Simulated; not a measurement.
The gradient vanishes at this geometry of FeH2.

```xyz
3

Fe     0.0000    -0.0002    -0.0025
H      1.6444    -0.0248     0.0068
H     -1.6444     0.0249    -0.0043
```
Charge 0, spin multiplicity 5.

**Question.** Is this stationary point a minimum or a saddle point for frozen-core MP2/def2-TZVP, unrestricted? Give the evidence from the Hessian.

**Answer.** Minimum. Harmonic wavenumbers (cm⁻¹): 378, 378, 1726, 1796. No other multiplicity that converged ends lower. At this point <S²> of the reference = 6.03. Frozen core orbitals: 5, fewer than the noble-gas cores hold.
